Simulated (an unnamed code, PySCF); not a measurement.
Ga(F)2(OH)(AsH3) (AsF2GaH4O), SMILES [AsH3].[F][Ga]([OH])[F] (of its parts, which are bonded in the computed structure), neutral, multiplicity 1. Atoms are numbered in the order given.

```xyz
9

Ga     0.0247     0.6285     0.6446
F      1.7545     0.3526     0.8026
F     -1.0149    -0.3636     1.6623
O     -0.5430     2.2505     0.1736
H     -1.4181     2.4444     0.5257
As    -0.0493    -0.8114    -1.5258
H      0.4558    -2.2247    -1.3993
H      0.8095    -0.3646    -2.6800
H     -1.3228    -1.0904    -2.2836
```

Geometry: PBE0-D3(BJ)/def2-SVP. One conformer was computed; it need not be the lowest.

Two levels are set side by side: PBE-D3(BJ)/def2-SVP (unnamed code) and PBE0-D3(BJ)/def2-SVP (unnamed code). Each level has its own optimised geometry; the coordinates shown are those of the second. Frequencies come from the Hessian of PySCF at each geometry. Differences are taken from unrounded values.

| quantity | PBE0-D3(BJ) | PBE-D3(BJ) | PBE-D3(BJ) minus PBE0-D3(BJ) |
|---|---|---|---|
| mean bond length (Å) | 1.674 | 1.693 | 0.019 |
| bond Ga1–F2 (Å) | 1.759 | 1.778 | 0.020 |
| bond Ga1–F3 (Å) | 1.761 | 1.777 | 0.017 |
| bond Ga1–O4 (Å) | 1.782 | 1.802 | 0.020 |
| bond Ga1–As6 (Å) | 2.606 | 2.638 | 0.032 |
| bond O4–H5 (Å) | 0.963 | 0.976 | 0.013 |
| bond As6–H7 (Å) | 1.506 | 1.522 | 0.015 |
| bond As6–H8 (Å) | 1.506 | 1.522 | 0.015 |
| bond As6–H9 (Å) | 1.508 | 1.525 | 0.017 |
| highest harmonic wavenumber (cm⁻¹) | 3912 | 3727 | -185 |
| mean harmonic wavenumber (cm⁻¹) | 882 | 845 | -37 |
| zero-point energy (kcal/mol) | 26.49 | 25.38 | -1.11 |

GGA bonds tend to be longer and softer than those of functionals with exact exchange. Differences between two approximate levels are no errors against the true value.
